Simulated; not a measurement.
Consider the ligand exchange at a Zn–N bond: `[OH][Zn][N]([SiH3])[SiH3]` + `O[SiH3]` → `[OH][Zn][O][SiH3]` + `[SiH3]N[SiH3]`.

Calculated with an electronic-structure code (gas phase, PBE0-D4/def2-TZVP geometries, no zero-point term in ΔE). CBS: MP2 limit from def2 TZ/QZ plus the TZ coupled-cluster correction, frozen cores. This one scheme is used for every species. Functionals use def2-TZVPP. Scalar relativity is left out up to krypton. One conformer a species, not always the lowest.

`[OH][Zn][N]([SiH3])[SiH3]`:

Cartesian coordinates in Å:
```
O -0.465 -1.481 3.097
Zn -0.255 -0.725 1.514
N 0.083 0.050 -0.100
Si 0.257 -0.973 -1.477
Si 0.187 1.769 -0.175
H -1.373 -1.632 3.364
H -0.757 -0.668 -2.526
H 1.603 -0.844 -2.103
H 0.073 -2.388 -1.043
H -0.046 2.319 1.191
H -0.832 2.346 -1.097
H 1.525 2.227 -0.645
```

`O[SiH3]`:

```xyz
6

O    -0.306    1.217    0.258
Si    0.239   -0.315   -0.007
H    -1.200    1.427   -0.014
H    -0.586   -1.324    0.712
H     1.628   -0.345    0.505
H     0.226   -0.661   -1.455
```

`[OH][Zn][O][SiH3]`:

```xyz
8

O    -2.485   -1.270    1.678
Zn   -1.019   -0.548    1.018
O     0.530    0.083    0.489
Si    1.363    0.533   -0.830
H    -3.303   -0.846    1.410
H     2.751    0.890   -0.434
H     1.424   -0.561   -1.843
H     0.741    1.719   -1.489
```

`[SiH3]N[SiH3]`:

Z-matrix (Å, degrees):
```
Si
N 1 1.726
H 1 1.490 2 112.6
H 1 1.484 2 107.4 3 119.9
H 1 1.489 2 110.9 3 -120.0
Si 2 1.726 1 128.9 3 -109.8
H 2 1.011 1 115.5 3 66.2
H 6 1.490 2 112.6 1 109.8
H 6 1.484 2 107.4 1 -10.1
H 6 1.488 2 110.9 1 -130.1
```

**Question.** Is it downhill or uphill in electronic energy at CCSD(T)/CBS, and by how much? (Estimate.)

**Answer.** Computed: Downhill: ΔE = -18.3 kJ/mol.

**Question.** What do these levels give: PBE-D4, revPBE-D4, CAM-B3LYP-D4, ωB97X-V, B2PLYP, HF/def2-SVP? (An estimate is asked.)

**Answer.** The program gave: PBE-D4 -13.0, revPBE-D4 -12.1, CAM-B3LYP-D4 -23.6, ωB97X-V -21.0, B2PLYP -22.6, HF/def2-SVP -36.0 kJ/mol.

Largest T1 diagnostic among the species: 0.016.

In def2-TZVPP, CCSD(T) changes the Hartree–Fock value by +19.0 kJ/mol (the triples alone add +3.7 kJ/mol) and MP2 by +21.0 kJ/mol. At CCSD(T), def2-SVP lies −3.7 kJ/mol from the extrapolated value and def2-TZVPP +1.8 kJ/mol.

Wall times of runs on species here (6 to 12 atoms): revPBE-D4/def2-TZVPP single point (4 runs), 0.8 to 3.1 s each on 2 to 4 threads; CCSD(T)/def2-SVP single point (2 runs), 0.4 to 3.7 s each on 2 threads; CAM-B3LYP-D4/def2-TZVPP single point (4 runs), 1.1 to 6 s each on 2 to 4 threads; B3LYP-D4/def2-TZVPP single point (4 runs), 1.2 to 7 s each on 2 to 4 threads; CCSD(T)/def2-TZVPP single point (2 runs), 5.5 to 13 s each on 2 threads, plus one NVIDIA H100 GPU for one of the runs; PBE0-D4/def2-TZVP vibrational analysis (4 runs), 22 s to 2.8 min each on 2 to 4 threads. They ran on AMD EPYC 9R45 or Arm Neoverse V2 (where recorded). Some hosts and some GPUs were shared, and the program was a development build.
